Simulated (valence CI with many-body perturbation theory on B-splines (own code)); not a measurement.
# Level structure of Db C

Computed by valence CI with perturbative core correlation (CI+MBPT): four valence electrons over a frozen Dirac-Fock core [He], radial functions for each j: 11 s, 11 p, 10 d, 8 f, 5 g, 2 h, with the one-electron correlation potential Σ1 (screened to all orders), the two-electron term Σ2, the three-electron term Σ3, Breit, model QED; selected single and double excitations, second order for the rest (own B-spline code, finite nucleus).

No measured spectrum was set against this ion. As an estimate, large intervals hold to a few tenths of a per cent, small ones and those within an open d or f shell to about a per cent. Among the levels kept, up to 1400 cm⁻¹ of a level comes from second order outside the variational space, and about a tenth of that is noise between levels of different J, which matters for small intervals.

Levels 46 to 90 of 156, with energies above the lowest level, (2s^2 2p1/2^2) J=0. "Leading %" is the weight of the configuration and term that name the level; weights of strongly mixed levels are sums over their largest components and can fall short. In the jj column 3d3/2^4 stands for four electrons in 3d with j = 3/2.

| No. | Configuration | Term | J | E (× 10³ cm⁻¹) | Leading % | g | Leading jj |
| --- | --- | --- | --- | --- | --- | --- | --- |
| 46 | 2s 2p2 3s | 3D | 3 | 271360 | 66 | 1.363 | 2s 2p1/2 2p3/2 3s (100 %) |
| 47 | 2s 2p2 3s | 3P | 1 | 271480 | 61 | 1.500 | 2s 2p1/2 2p3/2 3s (98 %) |
| 48 | 2s 2p2 3s | 3D | 2 | 271770 | 38 | 1.151 | 2s 2p1/2 2p3/2 3s (100 %) |
| 49 | 2s 2p2 3p | 5P° | 1 | 272330 | 39 | 1.808 | 2s 2p1/2 2p3/2 3p1/2 (100 %) |
| 50 | 2s 2p2 3p | 5D° | 2 | 272410 | 44 | 1.272 | 2s 2p1/2 2p3/2 3p1/2 (100 %) |
| 51 | 2s2 2p 4s | 3P° | 0 | 272500 | 99 |  | 2s^2 2p1/2 4s (99 %) |
| 52 | 2s2 2p 4s | 3P° | 1 | 272530 | 66 | 1.263 | 2s^2 2p1/2 4s (99 %) |
| 53 | 2s 2p2 3s | 3D | 1 | 272550 | 48 | 0.739 | 2s 2p1/2 2p3/2 3s (96 %) |
| 54 | 2s 2p2 3s | 3P | 0 | 272590 | 98 |  | 2s 2p1/2 2p3/2 3s (98 %) |
| 55 | 2s 2p2 3p | 3D° | 3 | 272610 | 32 | 1.141 | 2s 2p1/2 2p3/2 3p1/2 (100 %) |
| 56 | 2s 2p2 3s | 1D | 2 | 272730 | 41 | 1.150 | 2s 2p1/2 2p3/2 3s (99 %) |
| 57 | 2s 2p2 3s | 3P | 1 | 272760 | 76 | 1.524 | 2s 2p1/2 2p3/2 3s (100 %) |
| 58 | 2s2 2p 4p | 3D | 1 | 273010 | 71 | 0.597 | 2s^2 2p1/2 4p1/2 (96 %) |
| 59 | 2s2 2p 4p | 3P | 0 | 273250 | 66 |  | 2s^2 2p1/2 4p1/2 (98 %) |
| 60 | 2s 2p2 3p | 3P° | 2 | 273370 | 44 | 1.381 | 2s 2p1/2 2p3/2 3p1/2 (99 %) |
| 61 | 2s 2p2 3p | 3F° | 2 | 273720 | 43 | 0.884 | 2s 2p1/2 2p3/2 3p1/2 (100 %) |
| 62 | 2s 2p2 3p | 3D° | 1 | 273730 | 57 | 0.858 | 2s 2p1/2 2p3/2 3p1/2 (99 %) |
| 63 | 2s 2p2 3p | 3P° | 0 | 273750 | 50 |  | 2s 2p1/2 2p3/2 3p1/2 (99 %) |
| 64 | 2s 2p2 3p | 1P° | 1 | 274570 | 29 | 1.099 | 2s 2p1/2 2p3/2 3p1/2 (99 %) |
| 65 | 2s 2p2 4s | 5P | 1 | 276610 | 38 | 1.940 | 2s 2p1/2^2 4s (100 %) |
| 66 | 2s 2p2 4s | 3P | 0 | 276780 | 67 |  | 2s 2p1/2^2 4s (100 %) |
| 67 | 2p3 3s | 3P° | 2 | 276880 | 49 | 1.435 | 2p1/2^2 2p3/2 3s (99 %) |
| 68 | 2p3 3s | 1P° | 1 | 276970 | 27 | 1.116 | 2p1/2^2 2p3/2 3s (81 %) |
| 69 | 2s 2p2 4p | 3P° | 0 | 277120 | 55 |  | 2s 2p1/2^2 4p1/2 (100 %) |
| 70 | 2s 2p2 4p | 3P° | 1 | 277170 | 28 | 1.245 | 2s 2p1/2^2 4p1/2 (82 %) |
| 71 | 2p3 3p | 3D | 2 | 278030 | 26 | 1.101 | 2p1/2^2 2p3/2 3p1/2 (99 %) |
| 72 | 2p3 3p | 3P | 1 | 278050 | 33 | 1.421 | 2p1/2^2 2p3/2 3p1/2 (98 %) |
| 73 | 2s2 2p 4p | 3P | 1 | 280850 | 50 | 1.508 | 2s^2 2p1/2 4p3/2 (100 %) |
| 74 | 2s2 2p 4p | 3D | 2 | 280870 | 50 | 1.123 | 2s^2 2p1/2 4p3/2 (100 %) |
| 75 | 2s2 2p 4d | 3F° | 2 | 281170 | 75 | 0.722 | 2s^2 2p1/2 4d3/2 (100 %) |
| 76 | 2s2 2p 4d | 3D° | 1 | 281260 | 50 | 0.839 | 2s^2 2p1/2 4d3/2 (100 %) |
| 77 | 2s2 2p 4d | 3P° | 2 | 282960 | 48 | 1.289 | 2s^2 2p1/2 4d5/2 (100 %) |
| 78 | 2s2 2p 4d | 3F° | 3 | 282970 | 44 | 1.077 | 2s^2 2p1/2 4d5/2 (100 %) |
| 79 | 2s2 2p 4f | 3G | 3 | 283100 | 73 | 0.790 | 2s^2 2p1/2 4f5/2 (100 %) |
| 80 | 2s2 2p 4f | 3F | 2 | 283110 | 44 | 0.888 | 2s^2 2p1/2 4f5/2 (100 %) |
| 81 | 2s2 2p 4f | 3G | 4 | 283910 | 42 | 1.054 | 2s^2 2p1/2 4f7/2 (100 %) |
| 82 | 2s2 2p 4f | 3D | 3 | 283910 | 54 | 1.199 | 2s^2 2p1/2 4f7/2 (100 %) |
| 83 | 2s 2p2 4p | 3P° | 2 | 284960 | 38 | 1.463 | 2s 2p1/2^2 4p3/2 (100 %) |
| 84 | 2s 2p2 4p | 3D° | 1 | 284990 | 28 | 1.166 | 2s 2p1/2^2 4p3/2 (100 %) |
| 85 | 2s 2p2 4d | 3D | 1 | 285270 | 49 | 0.499 | 2s 2p1/2^2 4d3/2 (100 %) |
| 86 | 2s 2p2 4d | 3D | 2 | 285280 | 30 | 1.066 | 2s 2p1/2^2 4d3/2 (100 %) |
| 87 | 2s 2p2 4d | 3D | 3 | 287030 | 40 | 1.304 | 2s 2p1/2^2 4d5/2 (100 %) |
| 88 | 2s 2p2 4d | 3D | 2 | 287100 | 27 | 1.059 | 2s 2p1/2^2 4d5/2 (100 %) |
| 89 | 2s 2p2 4f | 3F° | 3 | 287160 | 29 | 1.017 | 2s 2p1/2^2 4f5/2 (100 %) |
| 90 | 2s 2p2 4f | 3F° | 2 | 287180 | 47 | 0.661 | 2s 2p1/2^2 4f5/2 (100 %) |

The calculation behind this needed 2.8 min of wall time on one thread of Arm Neoverse N1. The host was shared with other jobs.
